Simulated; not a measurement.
Calculated with an electronic-structure code (gas phase, PBE0-D4/def2-TZVP geometries, no zero-point term in ΔE). CCSD(T)/CBS adds triple-zeta CCSD(T) − MP2 to the extrapolated MP2 energy (def2 sets, frozen cores). Functionals use def2-TZVPP. B3LYP here is the variant with VWN-RPA as its local correlation; programs differ in this. One conformer a species, not always the lowest.

`C=C(C)O[SiH3]` → `CC(C)[Si]O`  (isomerisation)

`C=C(C)O[SiH3]`:

Z-matrix (Å, degrees):
```
C
C 1 1.491
H 1 1.095 2 110.9
H 1 1.089 2 110.8 3 120.3
H 1 1.095 2 110.9 3 -119.4
O 2 1.363 1 116.2 3 59.8
C 2 1.328 1 124.6 3 -120.2
Si 6 1.648 2 130.8 1 -0.1
H 7 1.081 2 120.2 1 0.0
H 7 1.082 2 120.9 1 180.0
H 8 1.487 6 111.5 2 61.0
H 8 1.487 6 111.5 2 -60.5
H 8 1.479 6 105.0 2 -179.8
```

`CC(C)[Si]O`:

Cartesian coordinates in Å:
```
C -0.674 0.535 -0.844
C 0.533 0.166 0.002
C 0.342 0.553 1.471
Si 1.126 -1.666 -0.057
O 0.049 -2.371 -1.095
H -0.518 0.322 -1.907
H -1.571 -0.005 -0.518
H -0.912 1.602 -0.769
H 1.410 0.722 -0.370
H 1.208 0.285 2.083
H -0.529 0.049 1.903
H 0.180 1.630 1.582
H -0.644 -1.823 -1.480
```

```json
{"level": "LDA (SPW92)", "ΔE (kcal/mol)": "-3.3", "difference from CCSD(T)/CBS": "-1.8"}
{"level": "PBE0-D4", "ΔE (kcal/mol)": "-1.9", "difference from CCSD(T)/CBS": "-0.4"}
{"level": "r2SCAN0-D4", "ΔE (kcal/mol)": "1.2", "difference from CCSD(T)/CBS": "2.7"}
{"level": "BHLYP-D4", "ΔE (kcal/mol)": "2.6", "difference from CCSD(T)/CBS": "4.1"}
{"level": "ωB97M-V", "ΔE (kcal/mol)": "-2.9", "difference from CCSD(T)/CBS": "-1.4"}
{"level": "B3LYP", "ΔE (kcal/mol)": "1.7", "difference from CCSD(T)/CBS": "3.2"}
{"level": "CAM-B3LYP", "ΔE (kcal/mol)": "2.0", "difference from CCSD(T)/CBS": "3.5"}
{"level": "LC-ωPBE", "ΔE (kcal/mol)": "-0.3", "difference from CCSD(T)/CBS": "1.2"}
{"level": "HF/def2-SVP", "ΔE (kcal/mol)": "7.8", "difference from CCSD(T)/CBS": "9.3"}
{"level": "MP2/def2-SVP", "ΔE (kcal/mol)": "0.0", "difference from CCSD(T)/CBS": "1.5"}
{"level": "CCSD(T)/CBS", "ΔE (kcal/mol)": "-1.5", "difference from CCSD(T)/CBS": "0"}
```

Largest T1 diagnostic among the species: 0.013.

The D4 term adds −0.7 kcal/mol with B3LYP and −0.4 kcal/mol with PBE0; it sums over pairs of atoms, weighted by their polarisabilities, and B3LYP, whose exchange is more repulsive, gets the larger term. From r2SCAN to r2SCAN0 (25 % exact exchange), in def2-TZVPP and without D4, ΔE moves by −0.7 kcal/mol.

CCSD(T)/CBS has its own doubt, a few kJ/mol and more with outer-core shells, so smaller differences from it don't rank the levels.

Wall times of runs on species here (13 atoms): LC-wPBE/def2-TZVPP single point (2 runs), 2.6 to 3.1 s each; PBE0-D4/def2-TZVPP single point (2 runs), 2.6 to 3.6 s each; CCSD(T)/def2-SVP single point (2 runs), 5 to 5.5 s each; B97M-V/def2-TZVPP single point (2 runs), 7.5 to 9 s each; PBE0-D4/def2-TZVP relaxation (2 runs), 24 to 39 s each; PBE0-D4/def2-TZVP vibrational analysis (2 runs), 2.5 min each. They ran on 4 threads of Arm Neoverse V2 or Intel Xeon Platinum 8488C. The hosts were shared, so the times are rough. The program was a development build.
